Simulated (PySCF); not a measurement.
Compound: C3H6F2Si.
SMILES: `C=C(F)C[SiH2]F`

Method used: TDDFT PBE0/def2-SVPD, vertical, gas phase, core orbitals frozen in the response in PySCF 2.14.0, density-fitted response routines. Geometry: GFN2-xTB, one conformer, isolated molecule. Torsions of this conformer, `[CH2:1]=[C:2]([F:3])[CH2:4][SiH2:5][F:6]`: C1–C2–C4–Si5 -113°, C2–C4–Si5–F6 177°.

Computed states:

```
state  E (eV)       f
   S1    6.21   0.020
   S2    6.83   0.015
   S3    7.23   0.410
   S4    7.76   0.060
   S5    7.95  0.0026
   S6    8.12   0.015
   S7    8.14  0.0090
   S8    8.25   0.017
```

Broadening: Gaussians 0.3 eV wide at half height, area fixed by f = 4.319×10⁻⁹ ∫ε dν̃. The width is an assumption, not a result. The curve ends short of the highest state used, and states not computed would add to its high-energy end.

(1) Give the broadened spectrum and its maxima.

(2) Does any computed singlet lie in the visible range?

(3) On this curve, what absorbance would a 10⁻⁴ mol/L sample give at 193 nm over a 1 cm path?

(4) Coming from long wavelengths, where does ε first pass 100 L mol⁻¹ cm⁻¹?

Answers

(1) 
| E (eV) | ε (L mol⁻¹ cm⁻¹) |
| --- | --- |
| 5.76 | 3 |
| 5.80 | 9 |
| 5.83 | 19 |
| 5.87 | 45 |
| 5.90 | 84 |
| 5.94 | 173 |
| 5.97 | 279 |
| 6.00 | 426 |
| 6.04 | 689 |
| 6.07 | 924 |
| 6.11 | 1256 |
| 6.14 | 1482 |
| 6.17 | 1654 |
| 6.21 | 1756 |
| 6.24 | 1722 |
| 6.28 | 1539 |
| 6.31 | 1326 |
| 6.35 | 999 |
| 6.38 | 758 |
| 6.41 | 547 |
| 6.45 | 335 |
| 6.48 | 233 |
| 6.52 | 173 |
| 6.55 | 182 |
| 6.59 | 261 |
| 6.62 | 370 |
| 6.65 | 516 |
| 6.69 | 754 |
| 6.72 | 948 |
| 6.76 | 1197 |
| 6.79 | 1366 |
| 6.82 | 1533 |
| 6.86 | 1835 |
| 6.89 | 2246 |
| 6.93 | 3322 |
| 6.96 | 4773 |
| 7.00 | 7923 |
| 7.03 | 11348 |
| 7.06 | 15654 |
| 7.10 | 22336 |
| 7.13 | 27451 |
| 7.17 | 33228 |
| 7.20 | 35971 |
| 7.24 | 36695 |
| 7.27 | 34920 |
| 7.30 | 31443 |
| 7.34 | 25093 |
| 7.37 | 19880 |
| 7.41 | 13431 |
| 7.44 | 9476 |
| 7.47 | 6479 |
| 7.51 | 3963 |
| 7.54 | 3037 |
| 7.58 | 2773 |
| 7.61 | 3078 |
| 7.65 | 3838 |

Maxima: 199 nm (6.22 eV), ε about 1800, made up of S1 (100%); 172 nm (7.23 eV), ε about 37000, made up of S3 (100%) (ε in L mol⁻¹ cm⁻¹; maxima over ε = 5, shares over 10%). At its high-energy end, 7.65 eV, the curve is still rising (ε about 3800, from S4).

(2) No computed singlet lies in the visible range (380 to 750 nm); the lowest, at 200 nm, stands 2.95 eV above its violet end (3.26 eV).

(3) 193 nm is 6.424 eV, where ε is about 460 L mol⁻¹ cm⁻¹, so A = ε c l ≈ 0.046 (Beer–Lambert, with the gas-phase spectrum and the assumed width).

(4) At about 210 nm (5.91 eV), 0.30 eV below S1.

Hardware: one thread, Arm Neoverse V1 (aarch64), on a shared host. Cost: 21 s, 0.71 GiB resident at most.
